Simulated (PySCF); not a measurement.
**Working out the ionisation energy of Rn**

Rn [Rn] (1S) → Rn+ [Xe] 4f14 5d10 6s2 6p5 (2P). All numbers are calculated (PySCF 2.14, scalar relativity through the core potential, in def2-QZVPPD with the def2 core potential (60 electrons) (8s7p5d4f1g, 91 functions)). Frozen: nothing. Energies in hartree (1 hartree = 27.21139 eV):

```
             part   Rn (lower)  Rn+ (upper)
              UHF  -287.543490  -287.148660
MP2 opposite-spin    -0.505418    -0.479843
    MP2 same-spin    -0.275946    -0.262351
```

Problem. What does Hartree-Fock give?

Solution. (-287.148660) − (-287.543490) = 0.394830 hartree = 10.744 eV.

Problem. What do MP2 and SCS-MP2 (6/5 opposite-spin, 1/3 same-spin) give?

Solution. The opposite-spin parts differ by 0.696 eV and the same-spin parts by 0.370 eV. MP2: 10.744 + (0.696) + (0.370) = 11.810 eV. SCS-MP2: 10.744 + 1.2 × (0.696) + (0.370)/3 = 11.703 eV.

Reference: 10.748 eV (measured; NIST Atomic Spectra Database, ionization energies), between the lowest levels; spin-orbit coupling is absent from the calculation.

What remains against the reference includes basis incompleteness and correlation beyond second order.
